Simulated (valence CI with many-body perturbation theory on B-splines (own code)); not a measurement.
Results of a calculation; reference values are marked as such.
## Fl⁴¹⁺: what the settings do

Method: configuration interaction combined with many-body perturbation theory (CI+MBPT): five valence electrons over a frozen Dirac-Fock core [Xe] 4f14, radial functions for each j: 6 s, 6 p, 5 d, 5 f, 1 g, with the one-electron correlation potential Σ1, the two-electron term Σ2, the three-electron term Σ3, Breit, model QED; selected CI, second order for the rest, scaled by the run's own slope (own B-spline code, finite nucleus).

The last digits are not significant, and no measured levels were compared; by estimate large intervals hold to a few tenths of a per cent, small ones and those within an open d or f shell to about a per cent. Only levels of the ground parity were solved; by the run's estimate the other parity begins above the list, which can be wrong where configurations are misplaced. The start configuration was taken from a lighter ion of the sequence.

The reference run has the lowest level (5d3/2^4 5d5/2) J=5/2 and an ionisation energy of 1526.22 eV. Its largest variational space holds 9999 state functions.

Levels are named by their leading jj configuration (3d3/2^4 stands for four electrons in 3d with j = 3/2), which in mixed levels can hold well under half, so a name can repeat and another be missing. Letters in brackets count levels of one name in rising energy.

Changed runs:
A. Breit term on → off; QED terms on → off
B. orbitals per symmetry with explicit Σ2 and valence Breit (the others get mean screening factors) 5 → 4
C. QED terms on → off; Davidson tolerance 2e-05 → 0.0003
D. start configuration 5d5 → 5s5 (bad on purpose)

Excitation energies of the reference run in cm⁻¹, and shifts in cm⁻¹:

```
                      Level  Reference      A       B       C
(5d3/2^3 5d5/2^2) J=5/2 [a]     318305  +3883    +2.5    -719
(5d3/2^3 5d5/2^2) J=7/2 [a]     349027  +4109     +11    -716
(5d3/2^3 5d5/2^2) J=3/2 [a]     353439  +3791     +14    -717
   (5d3/2^3 5d5/2^2) J=11/2     357014  +4655     +16    -716
    (5d3/2^3 5d5/2^2) J=9/2     369228  +4354     +12    -719
(5d3/2^3 5d5/2^2) J=5/2 [b]     378808  +4101     +13    -721
(5d3/2^3 5d5/2^2) J=7/2 [b]     389565  +4147     +22    -718
    (5d3/2^3 5d5/2^2) J=1/2     390354  +3903     +14    -730
(5d3/2^3 5d5/2^2) J=3/2 [b]     438886  +3771     +38    -731
(5d3/2^2 5d5/2^3) J=5/2 [a]     663820  +7654     +18   -1432
(5d3/2^2 5d5/2^3) J=7/2 [a]     688972  +7947     +21   -1436
   (5d3/2^2 5d5/2^3) J=11/2     694123  +8461     +27   -1436
     Ionisation energy (eV)    1526.22  +0.78  +0.014  -0.038
```

Run D: It gave no result: a shell was given more electrons than it holds. The program said: "a valence shell holds more than 4l+2 electrons".

Time and hardware: 4 of the runs behind this needed 81 to 86 s of wall time each, on one thread of Arm Neoverse V1. The hosts were shared with other jobs.
